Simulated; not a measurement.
Ac2+, configuration [Rn] 7s1. All-electron calculation, scalar-relativistic Kohn-Sham, LDA (Slater exchange, VWN5 correlation), spin-polarised, spherical densities, finite nucleus; open shells are filled with parallel spins first (spin-orbit coupling, left out, can overturn this in heavy ions); Fermi nuclear charge, rms radius 5.6697 fm; hard spherical wall at 10 bohr. Program: a radial shooting solver on a logarithmic mesh with Libxc functionals.

Unscreened Slater integrals over Kohn-Sham orbitals (cm^-1). They are taken over the spin-up orbitals. Empty in this configuration: 6d.

F0(7s,7s): 53896
F0(7s,6p): 64602
G1(7s,6p): 7362.4
F0(7s,6s): 66425
G0(7s,6s): 3301.5
F0(7s,5d): 69636
G2(7s,5d): 3044.5
F0(7s,6d): 58958
G2(7s,6d): 22581
F0(6p,6p): 101470
F2(6p,6p): 55526
F0(6p,6s): 110570
G1(6p,6s): 69289
F0(6p,5d): 123690
F2(6p,5d): 41492
G1(6p,5d): 13018
G3(6p,5d): 12207
F0(6p,6d): 78898
F2(6p,6d): 37211
G1(6p,6d): 39415
G3(6p,6d): 24854
F0(6s,6s): 123960
F0(6s,5d): 145770
G2(6s,5d): 26462
F0(6s,6d): 82169
G2(6s,6d): 18882
F0(5d,5d): 205430
F2(5d,5d): 108870
F4(5d,5d): 73912
F0(5d,6d): 86837
F2(5d,6d): 18754
F4(5d,6d): 7929.3
G0(5d,6d): 3434.6
G2(5d,6d): 4466.1
G4(5d,6d): 3800.1
F0(6d,6d): 67950
F2(6d,6d): 36541
F4(6d,6d): 24505

Timing: the calculation behind this needed 0.38 s of wall time on one thread (processor not recorded).
